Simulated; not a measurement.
Bi, 83 electrons, occupied as [Hg] 6p3. Method: scalar-relativistic Kohn-Sham, revPBE, spin-polarised, spherical densities, finite nucleus; open shells are filled with parallel spins first (spin-orbit coupling, left out, can overturn this in heavy ions); Fermi nuclear charge, rms radius 5.5211 fm; computed with a radial shooting solver on a logarithmic mesh with Libxc functionals.

Local quantities along the radius. ELF = 1/(1 + alpha^2) is the electron localisation function; alpha = (tau - tau_W)/tau_unif compares the Pauli kinetic energy density with that of the uniform gas (summed over spins); 4 pi r^2 rho is in e/bohr; s = |grad rho|/(2 (3 pi^2)^(1/3) rho^(4/3)) is the reduced gradient. tau is taken from the large components.

r (bohr),ELF,alpha,4 pi r^2 rho,s
0.0009642,1.000,0.02208,12.46,0.9282
0.001131,0.999,0.02319,15.64,0.8583
0.001317,0.999,0.02451,19.32,0.8017
0.001533,0.999,0.02617,23.73,0.7538
0.0018,0.999,0.02838,29.28,0.7120
0.002095,0.999,0.03105,35.49,0.6797
0.002439,0.999,0.03447,42.66,0.6543
0.002862,0.998,0.03917,51.25,0.6343
0.003332,0.998,0.04507,60.31,0.6217
0.00391,0.997,0.05346,70.59,0.6148
0.004552,0.996,0.06442,80.73,0.6143
0.005299,0.994,0.07974,90.76,0.6197
0.006219,0.989,0.1031,100.5,0.6317
0.007239,0.982,0.1361,108.2,0.6491
0.008428,0.967,0.1861,113.7,0.6715
0.00989,0.933,0.2684,116.3,0.6983
0.01151,0.867,0.3916,115.8,0.7220
0.01351,0.741,0.5917,112.4,0.7347
0.01573,0.574,0.8609,107.8,0.7188
0.01831,0.423,1.169,103.9,0.6572
0.02149,0.340,1.393,103.4,0.5392
0.02502,0.349,1.365,108.3,0.4090
0.02936,0.446,1.115,119.8,0.3101
0.03418,0.582,0.8468,134.8,0.2801
0.03979,0.694,0.6638,149.1,0.3031
0.04669,0.742,0.5895,157.6,0.3613
0.05436,0.711,0.6381,155.4,0.4269
0.06328,0.593,0.8284,144.1,0.4741
0.07426,0.424,1.166,129.9,0.4538
0.08645,0.349,1.367,123.6,0.3445
0.1014,0.425,1.164,129.9,0.2275
0.1181,0.588,0.8378,142.6,0.2141
0.1375,0.700,0.6551,148.5,0.2851
0.1613,0.689,0.6720,136.6,0.3996
0.1878,0.524,0.9534,111.7,0.4844
0.2187,0.319,1.461,89.91,0.4273
0.2566,0.325,1.442,85.02,0.2204
0.2987,0.531,0.9391,94.24,0.1546
0.3506,0.696,0.6612,100.4,0.2402
0.4081,0.708,0.6415,90.46,0.3711
0.4751,0.598,0.8194,68.48,0.5060
0.5575,0.396,1.234,45.84,0.5753
0.6491,0.314,1.477,33.27,0.4824
0.7617,0.444,1.120,28.14,0.3629
0.8867,0.618,0.7854,25.28,0.3835
1.032,0.663,0.7126,20.98,0.4857
1.211,0.588,0.8366,15.27,0.6157
1.41,0.466,1.071,10.37,0.7209
1.642,0.380,1.277,6.882,0.7766
1.927,0.393,1.244,4.617,0.7875
2.243,0.503,0.9945,3.284,0.8079
2.632,0.642,0.7463,2.296,0.8977
3.064,0.710,0.6393,1.555,1.077
3.567,0.697,0.6598,0.9609,1.381
4.186,0.597,0.8217,0.5080,1.883
4.873,0.426,1.162,0.2416,2.610
5.673,0.230,1.830,0.1003,3.742
6.658,0.083,3.318,0.03375,5.816
7.751,0.022,6.710,0.009841,9.633
9.096,0.003,17.00,0.002050,18.13
10.59,0.000,50.61,0.0003402,36.46

On this mesh the ELF has minima near r = 0.021, 0.086, 0.22, 0.65, 1.6 bohr, which separate the shells, and maxima near 0.047 (0.74), 0.14 (0.70), 0.41 (0.71), 1.0 (0.66), 3.1 (0.71).

Run time: the calculation behind this took 0.32 s (wall time) on one thread (processor not recorded).
